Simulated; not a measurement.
trans-[V(NCS)2(ox)2]2- (VC6S2N2O8²⁻). Charge -2, multiplicity 2. Geometry PBE-D4/def2-SVP.

Cartesian coordinates in Å:
```
C 2.251 1.699 1.510
C -2.249 -1.705 -1.508
C -1.492 2.354 -0.443
C -1.985 1.770 0.944
C 1.491 -2.351 0.441
C 1.984 -1.766 -0.945
N 1.404 1.069 0.949
N -1.405 -1.068 -0.949
O -0.559 1.585 -0.957
O -1.948 3.381 -0.922
O -2.851 2.312 1.614
O -1.337 0.663 1.230
O 0.558 -1.582 0.956
O 1.948 -3.378 0.921
O 2.849 -2.308 -1.616
O 1.335 -0.660 -1.231
S 3.402 2.556 2.274
S -3.395 -2.570 -2.269
V -0.001 0.001 0.000
```

Single mean-field runs in def2-TZVP are fitted with def2-universal-jkfit. A multiply charged anion in the gas phase is held together partly by the finite basis. At PBE-D4/def2-SVP, PBE-D4/def2-TZVP, r2SCAN-D4/def2-TZVP the highest occupied level of the charge -2 doublet lies above zero (up to 1.54 eV). The electron is either unbound and held by the finite basis, or the level is raised by self-interaction error. Another isomer (doublet) lies 0.20 eV lower at PBE0-D4/def2-TZVP; other spin states weren't run for this one.

Estimate the α-spin orbital energies around the gap (eV) with PBE-D4/def2-SVP, PBE-D4/def2-TZVP, r2SCAN-D4/def2-TZVP, PBE0-D4/def2-SVP, PBE0-D4/def2-TZVP.


```
orbital  PBE-D4/def2-SVP  PBE-D4/def2-TZVP  r2SCAN-D4/def2-TZVP  PBE0-D4/def2-SVP  PBE0-D4/def2-TZVP
 HOMO−5             0.23             -0.19                -0.55             -1.58              -1.91
 HOMO−4             0.26             -0.15                -0.44             -1.15              -1.50
 HOMO−3             0.26             -0.15                -0.44             -1.03              -1.35
 HOMO−2             0.30             -0.12                -0.43             -1.01              -1.32
 HOMO−1             0.57              0.08                -0.24             -0.98              -1.30
   HOMO             1.54              1.18                 0.51             -0.74              -1.03
   LUMO             1.80              1.45                 1.26              2.02               1.88
 LUMO+1             2.05              1.69                 1.52              2.25               2.12
 LUMO+2             4.22              3.73                 3.80              4.99               4.66
 LUMO+3             4.42              3.93                 4.00              5.01               4.82
 LUMO+4             4.59              4.20                 4.16              5.04               4.82
 LUMO+5             4.76              4.38                 4.18              5.26               4.88
 β HOMO             0.55              0.06                -0.28             -0.99              -1.31
 β LUMO             2.27              1.91                 1.93              2.67               2.49
```

Wall times with 19 atoms in the input: PBE-D4/def2-SVP single point, 4.7 s; PBE0-D4/def2-SVP single point, 4.9 s; PBE0-D4/def2-TZVP single point, 7.5 s; PBE-D4/def2-TZVP single point, 8 s; r2SCAN-D4/def2-TZVP single point, 11 s. They ran on one NVIDIA H100 GPU, with 2 threads of AMD EPYC 7R13. Launch command: `dft run in.yaml --threads 2 --pin off --events-out ev --progress --plain --max-ram 22528MiB --backend cuda --devices 0, --max-vram 18GiB`. The times give a sense of scale, and aren't a controlled comparison. The hosts and some GPUs were shared, so the times are rough. The program was a development build.
